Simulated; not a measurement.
Cl2.5+, configuration [Ne] 3s2 3p(up 1.5, down 1) (fractional occupations, a model configuration).

All-electron calculation, non-relativistic Kohn-Sham, r2SCAN, spin-polarised, spherical densities, point nucleus; meta-GGA in the generalised Kohn-Sham scheme. Program: a radial shooting solver on a logarithmic mesh with Libxc functionals.

Energy parts (eV):
part                      energy
total                 -12462.825
kinetic                12449.436
electron-nucleus      -29152.676
Hartree                 4977.408
exchange-correlation    -736.993

Orbitals (lengths in bohr, moments of r in powers of bohr; <r^-3> diverges for s and p1/2):
[
 {"orbital": "1s up", "occ.": "1", "eigenvalue (eV)": "-2792.365", "<r^-3>": "-", "<r^2>": "0.01124"},
 {"orbital": "1s down", "occ.": "1", "eigenvalue (eV)": "-2792.214", "<r^-3>": "-", "<r^2>": "0.01123"},
 {"orbital": "2s up", "occ.": "1", "eigenvalue (eV)": "-292.5108", "<r^-3>": "-", "<r^2>": "0.2340"},
 {"orbital": "2s down", "occ.": "1", "eigenvalue (eV)": "-292.4211", "<r^-3>": "-", "<r^2>": "0.2340"},
 {"orbital": "2p up", "occ.": "3", "eigenvalue (eV)": "-231.1138", "<r^-3>": "101.4", "<r^2>": "0.2051"},
 {"orbital": "2p down", "occ.": "3", "eigenvalue (eV)": "-230.9377", "<r^-3>": "101.4", "<r^2>": "0.2050"},
 {"orbital": "3s up", "occ.": "1", "eigenvalue (eV)": "-52.7946", "<r^-3>": "-", "<r^2>": "2.337"},
 {"orbital": "3s down", "occ.": "1", "eigenvalue (eV)": "-51.8757", "<r^-3>": "-", "<r^2>": "2.350"},
 {"orbital": "3p up", "occ.": "1.5", "eigenvalue (eV)": "-38.8014", "<r^-3>": "10.17", "<r^2>": "2.811"},
 {"orbital": "3p down", "occ.": "1", "eigenvalue (eV)": "-37.9249", "<r^-3>": "10.11", "<r^2>": "2.836"}
]

The highest occupied level is 3p down at -37.925 eV. The electron density at the nucleus is 3226 e/bohr^3. Spin moment in Bohr magnetons: 0.5.

The calculation behind this needed 0.08 s of wall time on one thread (processor not recorded).
